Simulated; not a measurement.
Reaction (redistribution): `C[CH2][AlH][SiH3]` + `C=C([SiH3])S` → `C[CH2][AlH][SH]` + `C=C([SiH3])[SiH3]`

Computed with an electronic-structure code on PBE0-D4/def2-TZVP structures; ΔE is electronic, products minus reactants. CBS: MP2 limit from def2 TZ/QZ plus the TZ coupled-cluster correction, frozen cores. DFT in def2-TZVPP. B3LYP here is the variant with VWN-RPA as its local correlation; programs differ in this. One conformer a species, not always the lowest.

`C[CH2][AlH][SiH3]`:

```xyz
13

C    -0.778    1.001    1.279
C     0.043    1.535    0.107
Al    0.767    0.203   -1.137
Si    0.332   -2.189   -0.738
H    -1.651    0.438    0.937
H    -1.144    1.802    1.927
H    -0.192    0.322    1.906
H    -0.549    2.245   -0.486
H     0.891    2.132    0.471
H     1.627    0.685   -2.389
H     0.843   -2.607    0.602
H     0.948   -3.098   -1.747
H    -1.136   -2.468   -0.732
```

`C=C([SiH3])S`:

Z-matrix (Å, degrees):
```
Si
C 1 1.875
H 1 1.486 2 110.3
H 1 1.486 2 110.3 3 -119.6
H 1 1.484 2 107.7 3 120.2
S 2 1.752 1 115.0 3 59.6
C 2 1.334 1 120.2 3 -120.5
H 6 1.346 2 97.9 1 179.9
H 7 1.084 2 120.6 1 0.0
H 7 1.087 2 122.6 1 -180.0
```

`C[CH2][AlH][SH]`:

```xyz
11

C    -0.221   -0.261   -1.314
C    -0.028    0.884   -0.324
Al    0.256    0.403    1.551
S     0.311   -1.697    2.163
H    -1.089   -0.875   -1.059
H    -0.372    0.100   -2.336
H     0.647   -0.927   -1.335
H     0.822    1.511   -0.625
H    -0.891    1.563   -0.352
H     0.459    1.457    2.715
H     0.106   -2.158    0.917
```

`C=C([SiH3])[SiH3]`:

Cartesian coordinates in Å:
```
C -1.101 1.204 -0.207
C -0.206 0.225 -0.039
Si 1.045 0.353 1.340
Si -0.230 -1.245 -1.186
H -1.852 1.177 -0.995
H -1.129 2.083 0.435
H 2.428 0.332 0.791
H 0.914 -0.800 2.270
H 0.827 1.621 2.087
H -1.331 -1.083 -2.174
H -0.435 -2.503 -0.417
H 1.068 -1.366 -1.905
```

```tsv
level	ΔE (kJ/mol)	difference from CCSD(T)/CBS
PBE-D4	-141.0	22.5
PBE0-D4	-149.6	13.9
ωB97X-V	-158.0	5.5
B2PLYP	-161.7	1.8
PBE	-139.8	23.7
r2SCAN	-155.9	7.6
PBE0	-148.6	14.9
B3LYP	-155.2	8.3
MP2/def2-TZVPP	-170.1	-6.6
SCS-MP2/def2-TZVPP	-167.8	-4.3
CCSD/def2-TZVPP	-163.3	0.2
CCSD(T)/def2-TZVPP	-161.4	2.1
MP2/def2-QZVPP	-171.4	-7.9
SCS-MP2/def2-QZVPP	-169.4	-5.9
HF/CBS(def2)	-174.9	-11.4
CCSD/CBS(def2)	-165.4	-1.9
CCSD(T)/CBS	-163.5	0
```

Largest T1 diagnostic among the species: 0.012.

In def2-TZVPP, CCSD(T) changes the Hartree–Fock value by +13.2 kJ/mol (the triples alone add +1.9 kJ/mol) and MP2 changes it by +4.5 kJ/mol. From PBE to PBE0 (25 % exact exchange), in def2-TZVPP and without D4, ΔE moves by −8.8 kJ/mol.

CCSD(T)/CBS has its own doubt, a few kJ/mol and more with outer-core shells, so smaller differences from it don't rank the levels.

Wall-clock times of runs on species here (10 to 13 atoms): PBE-D4/def2-TZVPP single point (4 runs), 2.4 to 7 s each on 2 to 4 threads; PBE0-D4/def2-TZVPP single point (4 runs), 2.7 to 8.5 s each on 2 to 4 threads; wB97X-V/def2-TZVPP single point (4 runs), 7 to 22 s each on 2 to 4 threads; PBE0-D4/def2-TZVP relaxation (4 runs), 15 s to 2.7 min each on 2 to 4 threads; CCSD(T)/def2-TZVPP single point (4 runs), 89 s to 3.9 min each on 2 to 4 threads; PBE0-D4/def2-TZVP vibrational analysis (2 runs), 2.9 to 6.4 min each on 2 threads. They ran on Arm Neoverse N1 or Arm Neoverse V2 (where recorded). Some hosts were shared with other jobs. The program was a development build.
